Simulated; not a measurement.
Reactions of C$_{4}$H$_{9}$FGeO (`CC(C)(C)[O][Ge][F]`).

Calculated with an electronic-structure code (gas phase, PBE0-D4/def2-TZVP geometries, no zero-point term in ΔE). CCSD(T)/CBS is the MP2 limit (def2-TZVPP, def2-QZVPP) plus CCSD(T) − MP2 in def2-TZVPP, frozen cores. This one scheme is used for every species. Functionals use def2-TZVPP. B3LYP here is the variant with VWN-RPA as its local correlation; programs differ in this. def2 core potentials past Kr. For Ga, Ge, In, Sn outer-core shells are correlated without core-valence functions, which leaves a few kJ/mol of doubt a bond. Scalar relativity is left out up to krypton. Each species was taken in one conformer, which may not be the lowest.

| reaction | B3LYP-D4 (kJ/mol) |
| --- | --- |
| `CC(C)(C)[O][Ge][F]` + NH₃ → `[NH2][Ge][F]` + tert-butanol | 33 |
| `CC(C)(C)[O][Ge][F]` + `[NH2][In]([F])[F]` → `CC(C)(C)[NH][In]([F])[F]` + `[OH][Ge][F]` | -3 |
| `CC(C)(C)[O][Ge][F]` + `[NH2][Sn][SH]` → `C[S][Sn][NH2]` + `CC(C)[O][Ge][F]` | 31 |
| `CC(C)(C)[O][Ge][F]` + `[NH2][Al]([F])[Cl]` → `C[NH][Al]([F])[Cl]` + `CC(C)[O][Ge][F]` | 52 |
| `CC(C)(C)[O][Ge][F]` + `C=CC(=O)O` → methyl acrylate + `CC(C)[O][Ge][F]` | 48 |
| `CC(C)(C)[O][Ge][F]` + CH₃SH → `C[S][Ge][F]` + tert-butanol | 3 |
| `CC(C)(C)[O][Ge][F]` + `C[O][Ga]([OH])[SH]` → `C[O][Ga]([SH])[O]C` + `CC(C)[O][Ge][F]` | 67 |
| `CC(C)(C)[O][Ge][F]` + H₂ → `[F][GeH]` + tert-butanol | 116 |
| `CC(C)(C)[O][Ge][F]` + `CC(C)CO` → `CC(C)COC(C)(C)C` + `[OH][Ge][F]` | -4 |

Q: Give the CCSD(T)/CBS values in the same order. (Estimate.)

A: the program gave: 29, -12, 39, 62, 58, 4, 80, 113, -7 kJ/mol.

Largest T1 diagnostic: 0.016, for `[NH2][In]([F])[F]`.

Wall-clock times of runs on species here (2 to 27 atoms): PBE0-D4/def2-TZVPP single point (22 runs), 0.05 to 8.5 s each on 2 to 4 threads, plus one NVIDIA H100 GPU for 5 of the runs; PBE0-D4/def2-TZVP vibrational analysis (15 runs), 0.15 s to 2.8 min each on 2 to 4 threads, plus one NVIDIA H100 GPU for one of the runs. They ran on various AMD EPYC, Arm Neoverse and Intel Xeon processors (where recorded). Some hosts and some GPUs were shared, and the program was a development build.
